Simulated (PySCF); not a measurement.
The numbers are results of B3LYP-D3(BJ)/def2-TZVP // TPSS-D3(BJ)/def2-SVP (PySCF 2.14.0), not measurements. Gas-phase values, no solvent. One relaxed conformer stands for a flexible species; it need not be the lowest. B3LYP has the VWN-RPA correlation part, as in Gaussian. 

Reference species: [Ti(NH2)4] (neutral, multiplicity 1).

| Property | Value |
|---|---|
| HOMO–LUMO gap | 5.56 eV |
| mean distance from the central atom to its bonded neighbours | 1.900 Å |

Changed species: [Ti(CH3)4] (4 of 4 NH2 replaced by CH3; the reference has 0 of 4 NH2 replaced by CH3).

Task: Predict the effect on the HOMO–LUMO gap and mean distance from the central atom to its bonded neighbours.

Result: the HOMO–LUMO gap goes up by 0.03 eV, to 5.59 eV; the mean distance from the central atom to its bonded neighbours rises by 0.179 Å, to 2.079 Å.
